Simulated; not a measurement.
An input meant for Al9N8H24, a nanocrystal cut from zinc blende AlN (hydrogen-capped) (charge 0, doublet; with a point charge).

```yaml
crystal:
  periodic: [false, false, false]
  atoms:
    - {symbol: N, position_ang: [-1.892829, -1.240294, 2.818396]}
    - {symbol: N, position_ang: [1.052121, -2.349787, -0.105229]}
    - {symbol: N, position_ang: [-1.314557, 2.015384, -2.075587]}
    - {symbol: N, position_ang: [0.936953, -0.012930, -2.219494]}
    - {symbol: N, position_ang: [-1.229684, -0.317950, -0.063377]}
    - {symbol: N, position_ang: [0.960502, -0.337868, 2.147789]}
    - {symbol: N, position_ang: [0.834266, 1.973260, 0.035152]}
    - {symbol: N, position_ang: [3.105228, -0.143922, -0.028958]}
    - {symbol: Al, position_ang: [-2.283024, -1.603070, 0.893001]}
    - {symbol: Al, position_ang: [-2.498354, 0.804420, -1.073492]}
    - {symbol: Al, position_ang: [-0.168504, -1.285170, -1.288495]}
    - {symbol: Al, position_ang: [-0.030660, -1.480258, 3.375445]}
    - {symbol: Al, position_ang: [2.158697, -1.395878, 1.143861]}
    - {symbol: Al, position_ang: [-0.219836, 1.115307, -3.395786]}
    - {symbol: Al, position_ang: [-0.321070, 3.253087, -0.966255]}
    - {symbol: Al, position_ang: [2.035185, 1.113527, -1.158062]}
    - {symbol: Al, position_ang: [-0.260819, 0.807115, 1.112335]}
    - {symbol: H, position_ang: [-2.211385, -0.282384, 3.043317]}
    - {symbol: H, position_ang: [-2.505166, -1.865596, 3.364393]}
    - {symbol: H, position_ang: [1.571868, -3.032371, -0.675883]}
    - {symbol: H, position_ang: [0.357027, -2.926787, 0.413566]}
    - {symbol: H, position_ang: [-1.972304, 2.599970, -2.623260]}
    - {symbol: H, position_ang: [1.510942, -0.519149, -2.915168]}
    - {symbol: H, position_ang: [1.476861, 0.311683, 2.764106]}
    - {symbol: H, position_ang: [1.359317, 2.599384, 0.669471]}
    - {symbol: H, position_ang: [3.749353, -0.650776, -0.657261]}
    - {symbol: H, position_ang: [3.747161, 0.430087, 0.541302]}
    - {symbol: H, position_ang: [-1.625411, -3.086716, 0.680761]}
    - {symbol: H, position_ang: [-3.881114, -1.484756, 0.726029]}
    - {symbol: H, position_ang: [-3.295329, -0.127118, -2.133233]}
    - {symbol: H, position_ang: [-3.384061, 1.666565, -0.023816]}
    - {symbol: H, position_ang: [-0.800408, -2.376733, -2.278460]}
    - {symbol: H, position_ang: [0.369619, -3.014867, 3.026651]}
    - {symbol: H, position_ang: [0.175316, -0.977522, 4.899559]}
    - {symbol: H, position_ang: [3.268240, -2.267301, 1.918483]}
    - {symbol: H, position_ang: [-1.067131, 0.124425, -4.354161]}
    - {symbol: H, position_ang: [0.782244, 2.134891, -4.165067]}
    - {symbol: H, position_ang: [0.678131, 4.191108, -1.834851]}
    - {symbol: H, position_ang: [-1.246303, 4.039299, 0.103426]}
    - {symbol: H, position_ang: [3.176279, 1.988141, -1.875524]}
    - {symbol: H, position_ang: [-1.097373, 1.611559, 2.234387]}
basis:
  gaussian: {orbitals: cc-pVDZ, point_charges: [{charge: 0.50, position_ang: [8.293, -0.653, -0.778]}]}
magnetization: {spin_polarized: true, initial_magnetization: 1}
hamiltonian: {xc: {name: wB97M-V}, dispersion: d4}
scf: {omitted_lower_state_checks: [starts]}
output: {forces: true}
```

```sh
$ dft run in.yaml --threads 2 --pin off --events-out ev --progress --plain --max-ram 32768MiB --backend cuda --devices 0, --max-vram 18GiB
```

Output, abridged:

```
Error: invalid value for `hamiltonian.dispersion`: no damping is tabulated for this functional; type it, or the functional that lends it
```

In this input the program holds no damping parameters for this pairing of functional and dispersion term, so they'd have to be typed (the functional holds VV10 already). The input was rejected before any iteration.

Timing: the calculation behind this (41 atoms in its input) lasted 0.05 s of wall time on one NVIDIA H100 GPU, with 2 threads of AMD EPYC 7R13. The host and GPU were shared, so the time is rough. The program was a development build.
